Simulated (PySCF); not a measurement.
A species of formula C7H14OS has this rotational fingerprint, computed with PBE0/pcSseg-1 in PySCF (dipole) on a GFN2-xTB geometry, gas phase:

* Rotational constants: A = 2460, B = 1013, C = 790.9 MHz
* Dipole components: |μa| = 4.33 D, |μb| = 0.69 D, |μc| = 0.39 D
* Inertial defect: -65.48 u·Å²
* κ: -0.73

Task: Which structure is it? (One computed conformer of each.)
A. `[CH3:1][C@@H:2]([CH:3]1[CH2:4][CH2:5][CH2:6]1)[S@@:7]([CH3:8])=[O:9]` with C1–C2–C3–C4 -52°, C1–C2–S7–C8 162°, C2–C3–C4–C5 -137°, C3–C4–C5–C6 15°, C4–C5–C6–C3 -15°, C2–C3–C6–C5 136°
B. `[CH3:1][C@@H:2]1[CH2:3][CH2:4][CH2:5][S@@:6](=[O:7])[CH2:8][CH2:9]1` with C1–C2–C3–C4 138°, C2–C3–C4–C5 53°, C3–C4–C5–S6 38°, C4–C5–S6–O7 162°
C. `[CH2:1]=[CH:2][CH2:3][C@@H:4]([CH2:5][CH3:6])[S@@:7]([CH3:8])=[O:9]` with C1–C2–C3–C4 -129°, C2–C3–C4–C5 -77°, C3–C4–C5–C6 -79°, C3–C4–S7–C8 80°
D. `[CH2:1]=[CH:2][C@@H:3]([CH3:4])[CH2:5][CH2:6][S@:7]([CH3:8])=[O:9]` with C1–C2–C3–C4 125°, C2–C3–C5–C6 61°, C3–C5–C6–S7 62°, C5–C6–S7–C8 169°
E. `[CH3:1][C:2](=[S:3])[O:4][CH2:5][C:6]([CH3:7])([CH3:8])[CH3:9]` with C1–C2–O4–C5 179°, C2–O4–C5–C6 180°

Result: B. It is C[C@@H]1CCC[S@@](=O)CC1, an asymmetric top, point group C1. The candidates at the same level (rigid rotor, commonest isotopes):

| SMILES | A (MHz) | B (MHz) | C (MHz) | μa (D) | μb (D) | μc (D) | Δ (u·Å²) | point group | rotor |
| --- | --- | --- | --- | --- | --- | --- | --- | --- | --- |
| C=CC[C@@H](CC)[S@@](C)=O | 1341 | 1258 | 782.4 | 1.33 | 2.48 | 2.15 | -132.89 | C1 | asymmetric top |
| C[C@@H](C1CCC1)[S@@](C)=O | 2158 | 971.9 | 805.0 | 1.35 | 0.18 | 3.22 | -126.34 | C1 | asymmetric top |
| C[C@@H]1CCC[S@@](=O)CC1 | 2460 | 1013 | 790.9 | 4.33 | 0.69 | 0.39 | -65.48 | C1 | asymmetric top |
| C=C[C@@H](C)CC[S@](C)=O | 2168 | 828.5 | 704.8 | 0.80 | 2.71 | 1.86 | -125.99 | C1 | asymmetric top |
| CC(=S)OCC(C)(C)C | 2456 | 724.7 | 642.4 | 1.97 | 1.66 | 0.07 | -116.39 | – | near-prolate asymmetric top |

`C=CC[C@@H](CC)[S@@](C)=O` has A 46 % too low; `CC(=S)OCC(C)(C)C` has B 28 % too low; `C=C[C@@H](C)CC[S@](C)=O` has B 18 % too low; `C[C@@H](C1CCC1)[S@@](C)=O` has A 12 % too low. No structure here is proved a minimum.

Run times: 5 timed runs behind this (PBE0/pcSseg-1 NMR shielding; inputs of 23 atoms) took 46 s to 2.2 min of wall time each (median 81 s), on one thread of Intel Xeon at 2.5 GHz or Intel Xeon at 2.7 GHz (where recorded). Some hosts were shared, so the times are rough.
